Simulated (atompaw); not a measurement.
**Plane-wave convergence, PAW (atompaw) potential for Mg (Z = 12)**

atompaw 4.2.0.5 input, output lines left out:

```
Mg 12
GGA-PBE scalarrelativistic loggrid 1500 logderivrange -5 5 251
3 3 0 0 0 0
3 1 0
0 0 0
c
c
v
v
v
2
2.85 2.80 2.70 1.85
y
1
n
n
y
0.05
n
modrrkj vanderbiltortho sinc
3 0.5 troulliermartins
2.50
2.85
0.60
1.40
2.85
```

The pseudo-atom Hamiltonian at the reference potential is diagonalised in spherical Bessel functions j_l(qr) that vanish at 20 bohr, with q² up to the cutoff. All-electron valence levels (Ry): 3s -0.3458, 2p -3.4261, 3p -0.0977.

How do the lowest levels (Ry) of each channel move with the cutoff, and are there ghosts?

```tsv
cutoff (Ry)	s #1	s #2	p #1	p #2	p #3	d #1	d #2	f #1	f #2	Σ f·Δε (mRy)
8	-0.3458	0.0015	-0.0759	0.0507	0.1705	0.0530	0.1348	0.1079	0.2295	20100.5
25	-0.3458	0.0015	-0.0969	0.0451	0.1598	0.0530	0.1348	0.1079	0.2295	19974.1
50	-0.3458	0.0015	-1.0123	-0.0977	0.0449	0.0530	0.1348	0.1079	0.2295	14481.7
100	-0.3458	0.0015	-3.2967	-0.0977	0.0448	0.0530	0.1348	0.1079	0.2295	775.3
180	-0.3458	0.0015	-3.4242	-0.0977	0.0448	0.0530	0.1348	0.1079	0.2295	10.3
400	-0.3458	0.0015	-3.4259	-0.0977	0.0448	0.0530	0.1348	0.1079	0.2295	0.0
```

Result: no extra level below or beside the all-electron valence levels (s, p, d, f tested); 10 mRy is reached at 200 Ry and 1 mRy at over 300 Ry.

The atompaw run behind this needed 4.8 s on one thread (processor not recorded).
